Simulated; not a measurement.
Values are calculated unless marked as measured or tabulated.
Question: Coulomb parameter of the 6d shell of the seaborgium ion Sg+ in the model configuration [Rn] 5f14 6d4 7s1, as a second difference U = [E(n + 0.25) + E(n - 0.25) - 2 E(n)] / (0.25)^2 with all orbitals relaxed. "Bare": the charge of the atom changes with n. "Screened": the 7s shell takes up the change at fixed total charge, which measures U(6d,6d) + U(7s,7s) - 2 U(6d,7s). Code: a radial shooting solver on a logarithmic mesh with Libxc functionals. Model: Dirac Kohn-Sham, PBE, spin-unpolarised, spherical densities, point nucleus; open shells are shared between the two j in proportion to 2j + 1. Estimate both.

Answer: U(bare) = 8.545 eV, U(screened by 7s) = 0.293 eV.

Timing: 5 timed runs behind this needed 0.33 to 0.34 s of wall time each (median 0.34 s), on one thread (processor not recorded).
